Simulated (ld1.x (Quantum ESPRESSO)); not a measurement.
titanium: RRKJ pseudisation with PBE, scalar-relativistic reference atom.

```
Element                 : titanium
Generator               : ld1.x (Quantum ESPRESSO) 7.5
Type                    : norm-conserving RRKJ (Kleinman–Bylander form)
Functional              : PBE
Relativity              : scalar-relativistic
Frozen core             : [Ne]
Valence charge          : 12
Reference configuration : 3s2 3p6 3d2 4s2 4p0
Partial waves           : 3p (bound): rc 1.30 bohr; 3d (bound): rc 1.95 bohr; 3s (bound): rc 1.65 bohr
Local potential         : the s channel
Core correction         : a·sin(br)/r model core inside 1.10 bohr
rho0                    : 0.02
```

Occupied shells without a wave of their own: 4s. They enter only through the test configuration that unscreens the potential, and ld1.x also counts them in the model core charge.

All-electron outer shells of the reference configuration (PBE, scalar-relativistic, ld1.x):

```
shell  level (eV)  outermost node (bohr)  outermost maximum (bohr)
   2s     -536.94                   0.09                      0.27
   2p     -444.26                      –                      0.22
   3s      -62.63                   0.40                      0.87
   3p      -38.86                   0.37                      0.90
   4s       -4.47                   1.24                      2.92
   3d       -4.26                      –                      0.98
   4p       -1.47                   1.39                      3.80
```

Task: Does the generator finish with these settings?

Result: Yes, a potential is produced.

Task: Estimate the cutoffs (Ry, on a coarse ladder) from which the occupation-weighted sum of valence levels, in a spherical-Bessel basis at the reference potential, stays within 10 and 1 mRy of its value at 400 Ry.

Result: 70 Ry and 90 Ry.

Task: Does the potential have ghost states?

Result: No extra level below or beside the all-electron valence levels (p, d, s, f tested).

Task: Tests: 3s2 3p6 3d2 4s1 4p0; 3s2 3p6 3d2 4s0 4p0; 3s2 3p6 3d1 4s0 4p0; 3s2 3p6 3d2 4s0 4p1; 3s2 3p6 3d2.5 4s1.5 4p0; 3s2 3p6 3d2 4s1 4p1; 3s2 3p6 3d0 4s0 4p0. Which has the largest error in its energy relative to the reference configuration, and how large is it?

Result: 3s2 3p6 3d0 4s0 4p0, with -5415 meV (all-electron minus pseudo) on +91.15 eV.

ld1.x takes every shell without a wave as core, so the model core holds the 4s electrons as well and exchange and correlation see them twice. This cancels in the reference configuration, but the file is broken for other ones, and its errors say nothing about a proper core correction.

Cost: the run behind this needed 1.9 s (wall time) on one thread (processor not recorded).
